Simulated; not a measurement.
Question: U76+, configuration [Ne] 3s2 3p4. Method: scalar-relativistic Kohn-Sham, r2SCAN, spin-polarised, spherical densities, finite nucleus; open shells are filled with parallel spins first (spin-orbit coupling, left out, can overturn this in heavy ions); meta-GGA in the generalised Kohn-Sham scheme; Fermi nuclear charge, rms radius 5.8571 fm; computed with a radial shooting solver on a logarithmic mesh with Libxc functionals. Some entries of the table are withheld. Estimate them.

orbital,occ.,eigenvalue (hartree),r(max) (bohr),<r^2> (bohr^2)
1s up,1,-4519.556,0.008128,0.0002618
1s down,1,-4518.984,0.008127,0.0002618
2s up,1,-1044.243,0.04808,0.003836
2s down,1,-1044.024,0.04810,0.003834
2p up,3,-910.4832,0.04099,0.003402
2p down,3,-910.0454,0.04102,0.003401
3s up,1,-416.2478,0.1314,0.02205
3s down,1,-414.8889,0.1315,0.02209
3p up,3,-377.5647,0.1324,(1)
3p down,1,-376.2089,0.1324,(2)
3d up,0,-350.4527,(3),0.01802
3d down,0,-349.3489,(4),0.01800
4s up,0,-218.0119,0.2631,0.07698
4s down,0,-217.2693,0.2639,0.07740
4p up,0,-202.4784,0.2716,0.08184
4p down,0,-201.7941,0.2724,0.08234

Answer: 
(1) 3p up <r^2> (bohr^2): 0.02275
(2) 3p down <r^2> (bohr^2): 0.02279
(3) 3d up r(max) (bohr): 0.1062
(4) 3d down r(max) (bohr): 0.1058

Timing: the calculation behind this took 0.12 s of wall time on one thread (processor not recorded).
